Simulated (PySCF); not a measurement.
F₂La, doublet, geometry from GFN2-xTB (such geometries of metal compounds can be far from the true shape) (the multiplicity is a formal guess) (core potentials on La).

The PySCF input:
```python
from pyscf import gto, scf, dft

mol = gto.Mole()
mol.atom = '''
    La    0.351199    0.238831    0.074804
    F    -1.586339    0.283622   -1.330704
    F    -0.637918   -1.796216    0.856946
'''
mol.basis = 'def2-qzvp'
mol.ecp = {'La': 'def2-qzvp'}
mol.charge = 0
mol.spin = 1
mol.verbose = 4
mol.build()

mf = dft.UKS(mol)
mf.xc = 'b3lyp'
mf = mf.density_fit(auxbasis='def2-universal-jkfit')
mf.kernel()
```

Question: What does this run give for the dipole moment, nuclear repulsion energy, HOMO energy?

Answer: 
The dipole moment is 8.26 D and the nuclear repulsion energy is 57.3126 Eh. The HOMO energy comes out as -4.73 eV.

These values belong to the state on which the SCF converged, which isn't shown to be the lowest.
